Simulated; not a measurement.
Reactions of `C[Si](N)(F)Cl`.

Gas-phase electronic energies from the program, PBE0-D4/def2-TZVP geometries. CBS: MP2 limit from def2 TZ/QZ plus the TZ coupled-cluster correction, frozen cores. This one scheme is used for every species. DFT in def2-TZVPP. B3LYP here is the variant with VWN-RPA as its local correlation; programs differ in this. def2 core potentials past Kr. For Br, Sn, Ti outer-core shells are correlated without core-valence functions, which leaves a few kJ/mol of doubt a bond. Scalar relativity is left out up to krypton. Each species was taken in one conformer, which may not be the lowest.

```json
{"reaction": "`C[Si](N)(F)Cl` + H₂O → `C[Si](N)(O)F` + HCl", "B3LYP-D4 (kcal/mol)": "-1.6", "r2SCAN-D4 (kcal/mol)": "-1.2", "ωB97M-V (kcal/mol)": "-1.3", "HF/CBS(def2) (kcal/mol)": "-3.6"}
{"reaction": "`C[Si](N)(F)Cl` + `[OH][Ti]([F])([F])[SH]` → `C[Si](N)(S)Cl` + `[OH][Ti]([F])([F])[F]`", "B3LYP-D4 (kcal/mol)": "3.0", "r2SCAN-D4 (kcal/mol)": "2.6", "ωB97M-V (kcal/mol)": "2.1", "HF/CBS(def2) (kcal/mol)": "4.3"}
{"reaction": "`C[Si](N)(F)Cl` + `CCO` → `CCO[Si](C)(F)Cl` + NH₃", "B3LYP-D4 (kcal/mol)": "-13.1", "r2SCAN-D4 (kcal/mol)": "-12.7", "ωB97M-V (kcal/mol)": "-12.3", "HF/CBS(def2) (kcal/mol)": "-12.8"}
{"reaction": "`C[Si](N)(F)Cl` + `C[O][ZnH]` → `C[SiH](N)Cl` + `C[O][Zn][F]`", "B3LYP-D4 (kcal/mol)": "24.2", "r2SCAN-D4 (kcal/mol)": "24.7", "ωB97M-V (kcal/mol)": "25.2", "HF/CBS(def2) (kcal/mol)": "21.7"}
{"reaction": "`C[Si](N)(F)Cl` + HBr → `N[Si](F)(Cl)Br` + CH₄", "B3LYP-D4 (kcal/mol)": "-20.5", "r2SCAN-D4 (kcal/mol)": "-20.9", "ωB97M-V (kcal/mol)": "-20.2", "HF/CBS(def2) (kcal/mol)": "-21.1"}
{"reaction": "`C[Si](N)(F)Cl` + `[OH][Al]([SH])[SH]` → `C[Si](O)(F)Cl` + `[NH2][Al]([SH])[SH]`", "B3LYP-D4 (kcal/mol)": "-0.4", "r2SCAN-D4 (kcal/mol)": "-0.8", "ωB97M-V (kcal/mol)": "-0.5", "HF/CBS(def2) (kcal/mol)": "-1.3"}
{"reaction": "`C[Si](N)(F)Cl` + `[BH2][SnH]([OH])[OH]` → `B[Si](C)(N)F` + `[OH][SnH]([OH])[Cl]`", "B3LYP-D4 (kcal/mol)": "6.3", "r2SCAN-D4 (kcal/mol)": "6.3", "ωB97M-V (kcal/mol)": "7.7", "HF/CBS(def2) (kcal/mol)": "5.9"}
{"reaction": "`C[Si](N)(F)Cl` + `N#CCCO` → `C[Si](F)(Cl)C#N` + `NCCO`", "B3LYP-D4 (kcal/mol)": "24.0", "r2SCAN-D4 (kcal/mol)": "24.6", "ωB97M-V (kcal/mol)": "23.9", "HF/CBS(def2) (kcal/mol)": "25.1"}
{"reaction": "`C[Si](N)(F)Cl` + `BOC` → `CO[Si](N)(F)Cl` + `BC`", "B3LYP-D4 (kcal/mol)": "10.2", "r2SCAN-D4 (kcal/mol)": "9.9", "ωB97M-V (kcal/mol)": "10.1", "HF/CBS(def2) (kcal/mol)": "6.0"}
{"reaction": "`C[Si](N)(F)Cl` + `OB[SiH3]` → `COB[SiH3]` + `N[SiH](F)Cl`", "B3LYP-D4 (kcal/mol)": "23.0", "r2SCAN-D4 (kcal/mol)": "24.7", "ωB97M-V (kcal/mol)": "24.6", "HF/CBS(def2) (kcal/mol)": "20.8"}
```

Give the CCSD(T)/CBS values in the same order. (Estimate.)

Computed: -1.0, 4.2, -12.8, 21.9, -20.7, -0.6, 7.1, 23.2, 9.8, 24.3 kcal/mol.

Largest T1 diagnostic: 0.024, for `[OH][Ti]([F])([F])[SH]`.

Wall-clock times of runs on species here (2 to 15 atoms): PBE0-D4/def2-TZVPP single point (31 runs), 0.2 to 9.6 s each on 2 to 4 threads, plus one NVIDIA H100 GPU for one of the runs; r2SCAN-D4/def2-TZVPP single point (31 runs), 0.45 to 43 s each on 2 to 4 threads, plus one NVIDIA H100 GPU for one of the runs; PBE0-D4/def2-TZVP relaxation (31 runs), 0.65 s to 6.3 min each on 2 to 4 threads, plus one NVIDIA H100 GPU for 4 of the runs; PBE0-D4/def2-TZVP vibrational analysis (25 runs), 0.8 s to 4.9 min each on 2 to 4 threads, plus one NVIDIA H100 GPU for 2 of the runs. They ran on various AMD EPYC, Arm Neoverse and Intel Xeon processors (where recorded). Some hosts and some GPUs were shared, so the times are rough. The program was a development build.
